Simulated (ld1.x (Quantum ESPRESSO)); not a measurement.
**LDA (PZ) ultrasoft dataset for Am (Z = 95), scalar-relativistic all-electron reference.**

The input file (ld1.x (Quantum ESPRESSO) 7.5):

```
&input
   title='Am', zed=95., rel=1, dft='PZ', iswitch=3,
   config='[Rn] 5f6 6d1 7s1 7p0',
   nld=3, rlderiv=3.75, eminld=-3.0, emaxld=5.0, deld=0.02
 /
 &inputp
   pseudotype=3, tm=.true., lloc=-2, rcloc=3.15,
   nlcc=.false.,
   which_augfun='PSQ', rmatch_augfun=2.90,
   file_pseudopw='Am.UPF', file_wfcaegen='ae.wfc', file_wfcncgen='nc.wfc', file_beta='beta', file_chi='chi', file_wfcusgen='us.wfc'
 /
6
7S  1  0   1.00   0.00  2.95  3.45  0.0
7S  1  0   0.00   0.20  2.95  3.45  0.0
7P  2  1   0.00   0.00  2.85  3.30  0.0
7P  2  1   0.00   2.60  2.85  3.30  0.0
6D  3  2   1.00   0.00  3.10  3.40  0.0
6D  3  2   0.00   4.30  3.10  3.40  0.0
 &test
   configts(1)='6d1 7s1 7p0'
 /
```

Command:

```bash
ld1.x < Am.in > Am.out
```

The program printed (shortened: banner, matrices, multipoles, cross overlaps and the repeated all-electron block are left out):

```
Program LD1 v.7.5
     --------------------------- All-electron run ----------------------------

     Am
     scalar relativistic calculation

     atomic number is 95.00
     dft =PZ   lsd =0 sic =0 latt =0  beta=0.20 tr2=1.0E-14
     Exchange-correlation= PZ
                           (   1   1   0   0   0   0   0)
     mesh =1293 r(mesh) =  99.09937 a.u. xmin = -7.00 dx = 0.01250
     1 Ry =  13.60569312 eV, c = 137.03599908

     n l     nl                  e(Ry)          e(Ha)          e(eV)
     1 0     1S 1( 2.00)     -9229.9448     -4614.9724   -125579.7969
     2 0     2S 1( 2.00)     -1747.8689      -873.9344    -23780.9676
     2 1     2P 1( 6.00)     -1434.3155      -717.1578    -19514.8572
     3 0     3S 1( 2.00)      -446.3876      -223.1938     -6073.4129
     3 1     3P 1( 6.00)      -360.1066      -180.0533     -4899.5003
     4 0     4S 1( 2.00)      -116.3580       -58.1790     -1583.1314
     4 1     4P 1( 6.00)       -88.2309       -44.1154     -1200.4421
     3 2     3D 1(10.00)      -289.2314      -144.6157     -3935.1943
     5 0     5S 1( 2.00)       -26.7908       -13.3954      -364.5075
     5 1     5P 1( 6.00)       -17.9202        -8.9601      -243.8170
     4 2     4D 1(10.00)       -61.3210       -30.6605      -834.3149
     6 0     6S 1( 2.00)        -4.4608        -2.2304       -60.6917
     5 2     5D 1(10.00)        -8.9723        -4.4862      -122.0750
     4 3     4F 1(14.00)       -33.2438       -16.6219      -452.3045
     6 1     6P 1( 6.00)        -2.3443        -1.1722       -31.8962
     5 3     5F 1( 6.00)        -0.9211        -0.4605       -12.5316
     6 2     6D 1( 1.00)        -0.5972        -0.2986        -8.1248
     7 0     7S 1( 1.00)        -0.7378        -0.3689       -10.0387
     7 1     7P 1( 0.00)        -0.4115        -0.2057        -5.5984

     final scf error:  4.9E-15 reached in  33 iterations

     Etot =  -60750.262485 Ry,  -30375.131242 Ha, -826549.428511 eV

     Ekin =   72582.347261 Ry,   36291.173631 Ha,  987533.142981 eV
     Encl = -154802.148809 Ry,  -77401.074405 Ha,-2106190.531478 eV
     Eh   =   22440.156214 Ry,   11220.078107 Ha,  305313.879082 eV
     Exc  =    -970.617151 Ry,    -485.308575 Ha,  -13205.919095 eV

     normalization and overlap integrals

     s(1S/1S) =  1.000000  <r> =   0.0130  <r2> =    0.0002  r(max) =   0.0076
     s(2S/2S) =  1.000000  <r> =   0.0545  <r2> =    0.0035  r(max) =   0.0460
     s(2P/2P) =  1.000000  <r> =   0.0513  <r2> =    0.0032  r(max) =   0.0396
     s(3S/3S) =  1.000000  <r> =   0.1409  <r2> =    0.0227  r(max) =   0.1298
     s(3P/3P) =  1.000000  <r> =   0.1459  <r2> =    0.0247  r(max) =   0.1331
     s(4S/4S) =  1.000000  <r> =   0.3040  <r2> =    0.1042  r(max) =   0.2890
     s(4P/4P) =  1.000000  <r> =   0.3291  <r2> =    0.1229  r(max) =   0.3115
     s(3D/3D) =  1.000000  <r> =   0.1329  <r2> =    0.0206  r(max) =   0.1090
     s(5S/5S) =  1.000000  <r> =   0.6251  <r2> =    0.4367  r(max) =   0.5967
     s(5P/5P) =  1.000000  <r> =   0.7058  <r2> =    0.5591  r(max) =   0.6677
     s(4D/4D) =  1.000000  <r> =   0.3407  <r2> =    0.1335  r(max) =   0.3154
     s(6S/6S) =  1.000000  <r> =   1.3710  <r2> =    2.1000  r(max) =   1.2632
     s(5D/5D) =  1.000000  <r> =   0.8223  <r2> =    0.7678  r(max) =   0.7472
     s(4F/4F) =  1.000000  <r> =   0.3339  <r2> =    0.1300  r(max) =   0.2715
     s(6P/6P) =  1.000000  <r> =   1.7092  <r2> =    3.2906  r(max) =   1.5047
     s(5F/5F) =  1.000000  <r> =   1.2750  <r2> =    2.0071  r(max) =   0.9475
     s(6D/6D) =  1.000000  <r> =   2.8411  <r2> =    9.4293  r(max) =   2.2448
     s(7S/7S) =  1.000000  <r> =   3.5573  <r2> =   14.1589  r(max) =   3.1460
     s(7P/7P) =  1.000000  <r> =   4.7959  <r2> =   25.7655  r(max) =   4.2466

     ------------------------ End of All-electron run ------------------------

     --------------------- Generating US pseudopotential ---------------------

      Generating local potential from pseudized AE potential:
      Matching radius rcloc =   3.1500
      Enforcing V''(0)=0 (lloc=-2)

      Local pseudo, rcloc= 3.146 Estimated cut-off energy=     3.21 Ry
      Wfc-us  7S rcutus= 3.477  Estimated cut-off energy=     3.85 Ry
      Wfc-us  7S rcutus= 3.477  Estimated cut-off energy=     5.80 Ry
      Wfc-us  7P rcutus= 3.307  Estimated cut-off energy=    15.34 Ry
      Wfc-us  7P rcutus= 3.307  Estimated cut-off energy=    11.49 Ry
      Wfc-us  6D rcutus= 3.391  Estimated cut-off energy=    10.11 Ry
      Wfc-us  6D rcutus= 3.391  Estimated cut-off energy=    26.65 Ry

     Q pseudized with Bessel functions
     Expected ecutrho=      62.6580 due to l1=  2   l2=  2

     ------------------- End of pseudopotential generation -------------------

     Computing logarithmic derivative in   3.77120

       Warning: n=2, l=1 expected 0 nodes, found 1
       Setting wfc to zero for this iteration
       (This warning will only be printed once per wavefunction)

       Zero norm: self consistency problem; state:  3 (l=  1, j=0.0)
     Computing logarithmic derivative in   3.77120
     Computing the partial wave expansion
     R is outside the sphere for l=    0 j= 0.00
     R is outside the sphere for l=    0 j= 0.00
     R is outside the sphere for l=    1 j= 0.00
     R is outside the sphere for l=    1 j= 0.00
     R is outside the sphere for l=    2 j= 0.00
     R is outside the sphere for l=    2 j= 0.00

     ---------------------- Testing the pseudopotential ----------------------

     Am
     scalar relativistic calculation

     atomic number is 95.00   valence charge is  3.00
     dft =PZ   lsd =0 sic =0 latt =0  beta=0.20 tr2=1.0E-14
     mesh =1293 r(mesh) =  99.09937 xmin = -7.00 dx = 0.01250

     n l     nl             e AE (Ry)        e PS (Ry)    De AE-PS (Ry)
     3 2     6D   1( 1.00)       -0.59716       -0.59716        0.00000
     1 0     7S   1( 1.00)       -0.73783       -0.73783        0.00000
     2 1     7P   1( 0.00)       -0.41147       -0.41147        0.00000

     eps = 1.1E-17  iter =  3

     Etot =  -60750.262485 Ry,  -30375.131242 Ha, -826549.428511 eV
     Etotps =    -2.292515 Ry,      -1.146257 Ha,     -31.191255 eV

     Ekin =       1.437103 Ry,       0.718552 Ha,      19.552788 eV
     Encl =      -4.423591 Ry,      -2.211796 Ha,     -60.186027 eV
     Ehrt =       1.148858 Ry,       0.574429 Ha,      15.631013 eV
     Ecxc =      -0.636627 Ry,      -0.318314 Ha,      -8.661753 eV
     Epseu=       0.181742 Ry,       0.090871 Ha,       2.472723 eV

     ---------------------- End of pseudopotential test ----------------------
```

Note: ghost state, extra bound levels that the all-electron valence spectrum of the same l lacks: p at -19.1 eV. A true bound ghost makes a file unfit for plane-wave use.

Generation and configuration tests took about 2.3 s on one core of a shared server CPU.
